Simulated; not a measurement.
Reaction (substitution at a C–C bond): `CC(F)C=[Se]` + HBr → `[Se]=CBr` + `CCF`

Computed with an electronic-structure code on PBE0-D4/def2-TZVP structures; ΔE is electronic, products minus reactants. CCSD(T)/CBS adds triple-zeta CCSD(T) − MP2 to the extrapolated MP2 energy (def2 sets, frozen cores). DFT in def2-TZVPP. For Br, Se outer-core shells are correlated without core-valence functions, which leaves a few kJ/mol of doubt a bond. Scalar relativity is left out up to krypton. One conformer a species, not always the lowest.

```csv
level,ΔE (kJ/mol)
PBE-D4,10.2
PBE0-D4,19.7
ωB97M-V,26.4
PBE0,16.9
CCSD(T)/def2-TZVPP,24.4
MP2/def2-QZVPP,18.0
HF/CBS(def2),30.3
MP2/CBS(def2),17.7
```

Problem. What does CCSD(T)/CBS give? (Estimate.)

Solution. The calculation gave: +23.5 kJ/mol. The listed levels differ from it by -13.3, -3.8, 2.9, -6.6, 0.9, -5.5, 6.8, -5.8 kJ/mol.

Largest T1 diagnostic among the species: 0.014.

In def2-TZVPP, CCSD(T) changes the Hartree–Fock value by −6.1 kJ/mol (the triples alone add −2.7 kJ/mol) and MP2 changes it by −12.0 kJ/mol. The D4 term adds +4.5 kJ/mol with B3LYP and +2.8 kJ/mol with PBE0; it sums over pairs of atoms, weighted by their polarisabilities, and B3LYP, whose exchange is more repulsive, gets the larger term. From PBE to PBE0 (25 % exact exchange), in def2-TZVPP and without D4, ΔE moves by +9.7 kJ/mol.

B3LYP here is the variant with VWN-RPA as its local correlation; programs differ in this.

CCSD(T)/CBS has its own doubt, a few kJ/mol and more with outer-core shells, so smaller differences from it don't rank the levels.

Wall-clock times of runs on species here (2 to 10 atoms): PBE-D4/def2-TZVPP single point (4 runs), 0.55 to 2.1 s each on 2 to 4 threads; CCSD(T)/def2-QZVPP single point, 6.5 s on 2 threads; MP2/def2-QZVPP single point (3 runs), 10 to 22 s each on 2 to 4 threads; PBE0-D4/def2-TZVP vibrational analysis (3 runs), 3.5 to 56 s each on 2 threads. They ran on various AMD EPYC and Arm Neoverse processors (where recorded). Some hosts were shared, so the times are rough. The program was a development build.
